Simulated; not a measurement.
Born–Oppenheimer molecular dynamics of F$_{2}$GeH$_{6}$OSi (11 atoms, charge 0, multiplicity 1). It starts at the highest image of a converged band. Of that band: The profile has 2 maxima (images 2, 4) with wells between them (image 3): this band takes more than one step, which may be the mechanism or a detour left from its start path. Neighbouring images differ by up to 1.3 eV, so the band resolves the path poorly. A vibrational analysis at the climbing image gives one clearly imaginary mode, 1217i cm⁻¹: a first-order saddle point.

Computed with RKS PBE-D4/def2-SVP.

```yaml
ensemble: NVE (velocity Verlet)
time_step: 0.5 fs
steps_asked: 200
starting_velocities_drawn_for: 100 K
seed: 2561
```

Frames 5 fs apart, positions in Å, forces in eV/Å.

Velocities at 25 fs (Å/ps):

```
Ge -5.16 -3.77 -1.16
H 31.51 46.84 56.95
H -2.68 24.94 24.07
F -2.24 1.46 4.24
F 6.67 -1.48 -3.21
O 8.09 5.24 -4.78
Si 3.22 1.76 -0.27
H -11.09 -0.67 -4.02
H 18.68 10.85 -4.27
H 2.31 9.58 12.01
H 31.25 48.01 62.38
```

```xyz
11
Properties=species:S:1:pos:R:3:forces:R:3 time_fs=25 energy_less_start_eV=-1.057 T=1009
Ge -0.180 0.086 -0.088 -1.15 -0.50 0.09
H -0.007 1.387 2.527 -0.56 -0.41 -0.11
H 1.199 -0.168 0.597 -0.48 -0.07 -0.26
F -0.207 1.739 -0.675 -0.10 -0.16 0.48
F -0.636 -0.729 -1.554 0.66 -0.31 -0.92
O -1.633 -0.606 0.743 0.06 0.45 0.24
Si -3.153 -1.204 0.156 0.83 0.53 -0.08
H -3.061 -2.544 -0.540 0.16 0.23 0.07
H -4.022 -1.339 1.342 -0.12 -0.15 0.47
H -3.849 -0.185 -0.707 0.18 -0.05 -0.16
H -0.612 0.890 2.399 0.50 0.45 0.20
11
Properties=species:S:1:pos:R:3:forces:R:3 time_fs=30 energy_less_start_eV=-1.123 T=1066
Ge -0.207 0.067 -0.094 0.17 0.83 -0.38
H 0.136 1.614 2.808 0.32 0.29 0.04
H 1.124 -0.059 0.679 -0.17 -0.29 -0.22
F -0.219 1.745 -0.651 -0.21 -0.44 0.41
F -0.599 -0.738 -1.577 0.62 -0.40 -0.99
O -1.596 -0.579 0.721 -1.45 -0.38 0.73
Si -3.133 -1.192 0.154 0.74 0.82 0.47
H -3.094 -2.519 -0.551 0.25 0.09 0.01
H -3.954 -1.306 1.392 -0.01 -0.17 0.20
H -3.817 -0.143 -0.671 0.12 -0.05 -0.22
H -0.447 1.140 2.722 -0.36 -0.29 -0.02
11
Properties=species:S:1:pos:R:3:forces:R:3 time_fs=35 energy_less_start_eV=-1.096 T=1042
Ge -0.234 0.051 -0.101 1.00 1.65 -1.44
H 0.290 1.856 3.091 0.08 0.07 -0.01
H 1.022 -0.016 0.717 0.61 -0.42 0.14
F -0.234 1.745 -0.622 -0.29 -0.53 0.28
F -0.553 -0.753 -1.611 0.57 -0.28 -0.63
O -1.580 -0.557 0.712 -2.51 -0.96 1.25
Si -3.107 -1.174 0.156 0.13 0.88 1.23
H -3.069 -2.475 -0.562 0.24 -0.17 -0.08
H -3.888 -1.313 1.479 0.26 -0.06 -0.64
H -3.758 -0.114 -0.685 0.01 -0.09 -0.08
H -0.303 1.374 3.048 -0.10 -0.09 -0.01
11
Properties=species:S:1:pos:R:3:forces:R:3 time_fs=40 energy_less_start_eV=-1.176 T=1111
Ge -0.256 0.040 -0.113 2.08 1.25 -1.14
H 0.446 2.100 3.366 -0.52 -0.43 -0.01
H 1.025 -0.068 0.764 -0.17 -0.29 -0.42
F -0.252 1.738 -0.589 -0.30 -0.43 0.17
F -0.501 -0.771 -1.653 0.47 0.01 0.01
O -1.599 -0.548 0.720 -1.47 -0.52 1.29
Si -3.079 -1.149 0.167 -0.09 0.01 -0.25
H -2.988 -2.458 -0.585 0.12 0.17 0.12
H -3.782 -1.337 1.451 -0.49 -0.11 0.21
H -3.697 -0.106 -0.720 -0.13 -0.08 0.03
H -0.166 1.600 3.377 0.51 0.41 -0.02
11
Properties=species:S:1:pos:R:3:forces:R:3 time_fs=45 energy_less_start_eV=-1.216 T=1145
Ge -0.273 0.032 -0.128 1.44 0.11 -0.87
H 0.573 2.321 3.639 0.54 0.44 -0.07
H 1.007 -0.189 0.726 -0.17 -0.11 -0.38
F -0.275 1.727 -0.554 -0.28 -0.12 0.07
F -0.443 -0.788 -1.695 0.27 0.34 0.63
O -1.638 -0.545 0.747 1.04 0.65 1.07
Si -3.053 -1.124 0.177 -1.56 -0.88 -0.66
H -2.879 -2.411 -0.586 -0.01 0.03 0.05
H -3.776 -1.385 1.449 -0.50 -0.02 0.02
H -3.666 -0.114 -0.749 -0.22 0.01 0.08
H -0.003 1.846 3.703 -0.55 -0.46 0.05
11
Properties=species:S:1:pos:R:3:forces:R:3 time_fs=50 energy_less_start_eV=-1.187 T=1121
Ge -0.285 0.025 -0.147 0.34 -0.82 -0.93
H 0.723 2.560 3.908 -0.17 -0.14 0.03
H 0.965 -0.339 0.610 0.50 -0.05 0.16
F -0.300 1.714 -0.518 -0.23 0.27 -0.03
F -0.381 -0.802 -1.729 -0.02 0.56 0.94
O -1.663 -0.534 0.790 2.28 1.34 0.79
Si -3.040 -1.106 0.182 -2.80 -1.31 -0.19
H -2.770 -2.360 -0.578 -0.08 -0.22 -0.12
H -3.876 -1.434 1.441 0.14 0.21 -0.72
H -3.683 -0.122 -0.758 -0.12 0.03 0.12
H 0.135 2.070 4.028 0.17 0.14 -0.04
11
Properties=species:S:1:pos:R:3:forces:R:3 time_fs=55 energy_less_start_eV=-1.238 T=1164
Ge -0.295 0.016 -0.168 1.02 -1.60 -0.19
H 0.865 2.791 4.175 -0.36 -0.31 0.11
H 1.007 -0.490 0.512 -0.18 0.38 -0.07
F -0.329 1.704 -0.482 -0.15 0.55 -0.11
F -0.320 -0.808 -1.752 -0.34 0.60 0.83
O -1.658 -0.504 0.845 1.13 0.91 0.04
Si -3.050 -1.098 0.184 -1.16 -0.97 -0.81
H -2.682 -2.348 -0.589 -0.21 0.12 0.05
H -3.965 -1.443 1.299 -0.17 -0.03 0.24
H -3.727 -0.124 -0.742 0.07 0.05 0.03
H 0.281 2.299 4.353 0.36 0.30 -0.11
11
Properties=species:S:1:pos:R:3:forces:R:3 time_fs=60 energy_less_start_eV=-1.147 T=1086
Ge -0.302 0.001 -0.190 1.20 -1.39 0.34
H 0.988 3.006 4.448 0.58 0.49 -0.24
H 1.024 -0.559 0.408 -0.22 0.49 0.08
F -0.359 1.701 -0.448 -0.09 0.49 -0.19
F -0.263 -0.807 -1.765 -0.61 0.46 0.41
O -1.635 -0.461 0.900 -0.58 0.00 -0.84
Si -3.069 -1.099 0.180 0.27 -0.09 -0.14
H -2.640 -2.318 -0.594 -0.17 0.04 0.00
H -4.085 -1.454 1.198 0.02 -0.09 0.45
H -3.757 -0.113 -0.721 0.19 0.10 -0.10
H 0.445 2.544 4.669 -0.58 -0.49 0.23
11
Properties=species:S:1:pos:R:3:forces:R:3 time_fs=65 energy_less_start_eV=-0.968 T=933
Ge -0.306 -0.018 -0.210 0.43 -0.22 0.77
H 1.137 3.242 4.711 -0.35 -0.30 0.18
H 1.007 -0.523 0.331 0.52 0.14 0.50
F -0.391 1.704 -0.416 -0.03 0.10 -0.27
F -0.213 -0.801 -1.772 -0.77 0.18 -0.15
O -1.621 -0.417 0.943 -1.41 -0.72 -1.52
Si -3.087 -1.100 0.176 0.34 0.61 1.03
H -2.636 -2.284 -0.602 -0.04 -0.24 -0.14
H -4.188 -1.482 1.185 0.76 0.13 -0.17
H -3.743 -0.082 -0.719 0.20 0.01 -0.06
H 0.583 2.767 4.995 0.34 0.30 -0.18
11
Properties=species:S:1:pos:R:3:forces:R:3 time_fs=70 energy_less_start_eV=-0.895 T=869
Ge -0.307 -0.037 -0.229 0.90 0.61 1.85
H 1.268 3.463 4.980 -0.15 -0.13 0.10
H 1.076 -0.442 0.354 -0.25 0.19 0.14
F -0.423 1.708 -0.387 0.01 -0.37 -0.37
F -0.173 -0.792 -1.782 -0.75 -0.08 -0.52
O -1.627 -0.384 0.963 -1.37 -1.13 -1.91
Si -3.101 -1.097 0.178 1.53 0.79 0.28
H -2.646 -2.290 -0.632 -0.12 0.11 0.12
H -4.141 -1.487 1.159 0.02 -0.05 0.41
H -3.687 -0.048 -0.731 0.04 -0.07 0.00
H 0.740 3.004 5.314 0.15 0.13 -0.10
11
Properties=species:S:1:pos:R:3:forces:R:3 time_fs=75 energy_less_start_eV=-0.865 T=844
Ge -0.306 -0.055 -0.241 0.83 1.42 2.42
H 1.391 3.679 5.257 0.47 0.41 -0.35
H 1.099 -0.323 0.416 -0.53 -0.03 -0.11
F -0.455 1.707 -0.363 0.03 -0.69 -0.49
F -0.143 -0.784 -1.797 -0.66 -0.19 -0.53
O -1.652 -0.367 0.954 -0.75 -1.23 -1.97
Si -3.103 -1.087 0.184 1.53 0.71 0.24
H -2.681 -2.280 -0.641 -0.06 0.05 0.11
H -4.076 -1.499 1.217 -0.16 0.01 0.31
H -3.622 -0.029 -0.744 -0.22 -0.05 0.01
H 0.902 3.248 5.625 -0.47 -0.41 0.35
11
Properties=species:S:1:pos:R:3:forces:R:3 time_fs=80 energy_less_start_eV=-0.885 T=861
Ge -0.302 -0.068 -0.245 -0.29 1.91 1.82
H 1.536 3.912 5.517 -0.41 -0.37 0.37
H 1.024 -0.214 0.465 0.41 -0.40 0.22
F -0.487 1.698 -0.346 0.05 -0.77 -0.58
F -0.121 -0.778 -1.819 -0.59 -0.10 -0.13
O -1.688 -0.369 0.917 0.37 -0.93 -1.57
Si -3.094 -1.071 0.193 0.00 0.28 0.78
H -2.729 -2.264 -0.627 0.06 -0.23 -0.06
H -4.036 -1.503 1.332 0.33 0.33 -0.55
H -3.609 -0.023 -0.754 -0.34 -0.08 0.08
H 1.045 3.474 5.954 0.41 0.37 -0.37
```

Of the whole run (100 fs, mean temperature of the second half 959 K): The conserved energy stayed within 0.039 meV per atom of its start (net change -0.011 meV per atom), so the integration is sound. The kinetic energy rose, since the run started high on the potential surface and went downhill. It ends in pieces (F2GeH4OSi + H2), so much of that is their flight and rotation, not heat. A run of 0.1 ps of so small a system gives no equilibrium averages. The orbitals stay closed-shell, which can raise the energy where a bond breaks towards radicals; this wasn't checked here.

Run time: 4 min on 4 threads of Arm Neoverse V2 (shared host), peak memory 0.19 GiB.
